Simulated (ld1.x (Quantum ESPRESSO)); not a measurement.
# Building the ultrasoft potential for Np (PBE, non-relativistic).

neptunium (Np), ultrasoft, made with ld1.x (Quantum ESPRESSO) 7.5 (PBE, non-relativistic). Core [Xe] 4f14, reference 5d10 5f4 6s2 6p6 6d1 7s2 7p0. Waves: 6s (bound): rcut 2.15, rcutus 2.70 bohr; 7s (bound): rcut 2.15, rcutus 2.70 bohr; 6p (bound): rcut 2.40, rcutus 2.65 bohr; 7p (bound, empty): rcut 2.40, rcutus 2.65 bohr; 5d (bound): rcut 1.10, rcutus 1.15 bohr; 6d (bound): rcut 1.10, rcutus 1.15 bohr; 5f (bound): rcut 1.30, rcutus 1.75 bohr; 5f channel at 2.25 Ry: rcut 1.30, rcutus 1.75 bohr. Local part: all-electron potential smoothed inside 1.25 bohr (lloc = -1). Core correction: a·sin(br)/r model core inside 0.95 bohr. Augmentation charge: PSQ, inside the norm-conserving radii.

All-electron outer shells of the reference configuration (PBE, non-relativistic, ld1.x):

```json
{"shell": "5s", "level (eV)": "-250.08", "outermost node (bohr)": "0.42", "outermost maximum (bohr)": "0.71"}
{"shell": "5p", "level (eV)": "-199.37", "outermost node (bohr)": "0.42", "outermost maximum (bohr)": "0.73"}
{"shell": "5d", "level (eV)": "-110.70", "outermost node (bohr)": "0.42", "outermost maximum (bohr)": "0.78"}
{"shell": "6s", "level (eV)": "-36.92", "outermost node (bohr)": "0.87", "outermost maximum (bohr)": "1.52"}
{"shell": "6p", "level (eV)": "-22.83", "outermost node (bohr)": "0.91", "outermost maximum (bohr)": "1.66"}
{"shell": "5f", "level (eV)": "-11.14", "outermost node (bohr)": "0.42", "outermost maximum (bohr)": "0.96"}
{"shell": "6d", "level (eV)": "-3.75", "outermost node (bohr)": "1.04", "outermost maximum (bohr)": "2.24"}
{"shell": "7s", "level (eV)": "-3.47", "outermost node (bohr)": "1.98", "outermost maximum (bohr)": "4.02"}
{"shell": "7p", "level (eV)": "-1.43", "outermost node (bohr)": "2.27", "outermost maximum (bohr)": "5.04"}
```

Task: What does a ghost test show?

Result: Ghost state, extra bound levels that the all-electron valence spectrum of the same l lacks: s at -44.8 eV (p, d, f not tested). A true bound ghost makes a file unfit for plane-wave use.

Task: Is the overlap operator S = 1 + Σ q|β⟩⟨β| positive definite (Bessel basis up to 400 Ry)?

Result: No: its lowest eigenvalue is -14.605, in the d channel, so the generalised eigenproblem breaks down once the basis is large enough.

Its largest configuration-test error is -449 meV (5d10 5f4 6s2 6p6 6d1 7s1 7p0). Test run stopped at test 4 of 7 (negative rho), 1 before it not solved. Not counted: 5d10 5f4 6s2 6p6 6d0 7s0 7p0 (solver errors, printed error -1127 eV).

Its overlap operator is not positive definite in a basis up to 400 Ry (lowest eigenvalue p -0.08, d -14.61, f -2.57), so the file is unfit for use: the generalised eigenproblem breaks down once the basis is large enough, and its test numbers describe a broken file.

Run time: the run behind this took 2.4 s of wall time on one thread (processor not recorded).
